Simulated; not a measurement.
Results of a calculation; reference values are marked as such.
Task: Orbital eigenvalues (eV) of neutral francium, [Rn] 7s1, of relativity; Dirac values are averaged over j with weights 2j + 1. Spin-unpolarised spherical Kohn-Sham, PBEsol, point nucleus unless stated (finite: rms radius 5.6951 fm), a radial shooting solver on a logarithmic mesh with Libxc functionals. A level marked "c x" has the speed of light scaled by that factor.

| shell | non-rel. |
|---|---|
| 4s | -894.91 |
| 4p | -779.92 |
| 4d | -566.37 |
| 4f | -273.25 |
| 5s | -177.20 |
| 5p | -135.34 |
| 5d | -64.189 |
| 6s | -22.810 |
| 6p | -12.627 |
| 7s | -1.9462 |
| 6d (empty) | -0.79130 |
| 7p (empty) | -0.78892 |

Give the values at the level "Dirac, c x 2".

Result: 
shell       Dirac, c x 2  change of magnitude (%)
4s               -936.86                    +4.69
4p               -795.25                    +1.97
4d               -563.63                    -0.48
4f               -266.09                    -2.62
5s               -185.88                    +4.90
5p               -137.47                    +1.58
5d               -62.616                    -2.45
6s               -23.864                    +4.62
6p               -12.581                    -0.36
7s               -1.9865                    +2.07
6d (empty)      -0.63503                   -19.75
7p (empty)      -0.74984                    -4.95

Timing: of two timed runs behind this, the shorter took 0.12 s of wall time and the longer 0.19 s, on one thread (processor not recorded).
